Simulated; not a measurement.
A made-up structure of C₂H₄BN, closed shell:

```
8
angstrom
B -0.8728 0.4039 -0.1017
C -0.5602 -1.0218 0.2300
C 0.6926 -0.3537 0.2498
N 0.3853 0.9365 0.5486
H -1.6121 0.7939 -0.9508
H 0.9917 1.7544 0.6100
H 1.6106 -0.8264 -0.0997
H -0.6727 -1.7618 -0.5206
```

It is relaxed with PBE-D4/def2-SVP and then PBE0-D4/def2-TZVP. Atoms count as bonded within 1.22 times the sum of their covalent radii (H–H: 0.88 Å). The end point is not checked to be a true minimum.

Problem. Does its bonding change? (A judgement: the text doesn't fix the answer.)

Solution. The calculation gives: No: no bond forms or breaks.

Where it ends: The first stage lowers the energy by 0.63 eV in 9 steps. It ends as C₂H₄BN ([CH]1[BH]2[NH][CH]12):
```
atom    x (Å)    y (Å)    z (Å)
  B1  -0.8625   0.4276  -0.0960
  C2  -0.5184  -1.0390   0.0443
  C3   0.6692  -0.4048   0.2337
  N4   0.3117   0.8830   0.7130
  H5  -1.4851   1.0752  -0.8786
  H6   0.8793   1.6527   0.3695
  H7   1.6885  -0.6546  -0.0611
  H8  -0.7203  -2.0152  -0.3592
```

Labels in which every atom is bracketed show which atoms are joined, not bond orders.

For scale, one of the runs: PBE0-D4/def2-TZVP relaxation, 148 basis functions, launched by `dft run in.yaml --threads 2 --pin off --events-out ev --progress --plain --max-ram 4352MiB`. The run took about 23 s on 2 CPU threads of an Arm Neoverse V1 (shared host).
